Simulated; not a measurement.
Species: the vanadium ion V4+. Configuration: [Ar] 3d1 (the NIST ground configuration). Method: non-relativistic Kohn-Sham, BLYP, spin-unpolarised, spherical densities, point nucleus; computed with a radial shooting solver on a logarithmic mesh with Libxc functionals.

Unscreened Slater integrals over Kohn-Sham orbitals (cm^-1).

integral,value
"F0(3d,3d)",185530
"F2(3d,3d)",89036
"F4(3d,3d)",56066
"F0(3d,3p)",193630
"F2(3d,3p)",93974
"G1(3d,3p)",116020
"G3(3d,3p)",71271
"F0(3d,3s)",197530
"G2(3d,3s)",89152
"F0(3d,2p)",252230
"F2(3d,2p)",48992
"G1(3d,2p)",35942
"G3(3d,2p)",20388
"F0(3p,3p)",203900
"F2(3p,3p)",102920
"F0(3p,3s)",208060
"G1(3p,3s)",138590
"F0(3p,2p)",275950
"F2(3p,2p)",55291
"G0(3p,2p)",21810
"G2(3p,2p)",22734
"F0(3s,3s)",212620
"F0(3s,2p)",282170
"G1(3s,2p)",23533
"F0(2p,2p)",729250
"F2(2p,2p)",342700

Derived for the open shells (J is the average intra-shell exchange parameter used in DFT+U). 3d: Racah B = F2/49 - 5 F4/441 = 1181 cm^-1, C = 35 F4/441 = 4450 cm^-1, C/B = 3.77, F4/F2 = 0.630, J = (F2 + F4)/14 = 10360 cm^-1.

The run behind this took 0.08 s on one thread (processor not recorded).
